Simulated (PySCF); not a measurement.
Here is a job for PySCF.
```python
from pyscf import gto, scf, mp

mol = gto.M(
    atom='''
H    -0.00306512    0.07735829    2.15139521
N    -0.00173582    0.06478905    1.14577413
C    -0.00544177    1.14296516    0.34032033
C     0.00416020   -1.05198339    0.35633521
C    -0.00219146    0.77883833   -0.96507126
C     0.00402130   -0.64308464   -0.94873942
H     0.00794089   -2.03683772    0.77993376
H    -0.00387345    1.41173950   -1.82730995
H     0.00785878   -1.26619621   -1.82150703
''',
    basis='def2-svp',
    spin=1,
    verbose=4,
)

mf = scf.UHF(mol)
mf.kernel()

pt = mp.MP2(mf)
pt.kernel()
print('E(MP2) = %.10f' % pt.e_tot)
```

Question: What does this run give for the MP2 correlation energy, number of basis functions, SCF-reference dipole moment, nuclear repulsion energy, SCF-reference <S^2>, SCF-reference Mulliken (on the basis functions themselves) charges in atom order?

Answer: 
The MP2 correlation energy comes out as -0.6598 Eh and the number of basis functions is 90. The SCF-reference dipole moment is 1.73 D, the nuclear repulsion energy is 153.5813 Eh and the SCF-reference <S^2> is 0.941. The SCF-reference Mulliken (on the basis functions themselves) charges in atom order is H1 0.17, N2 -0.31, C3 0.17, C4 0.10, C5 -0.15, C6 -0.10, H7 0.04, H8 0.04, H9 0.04.

These values belong to the state on which the SCF converged, which isn't shown to be the lowest.
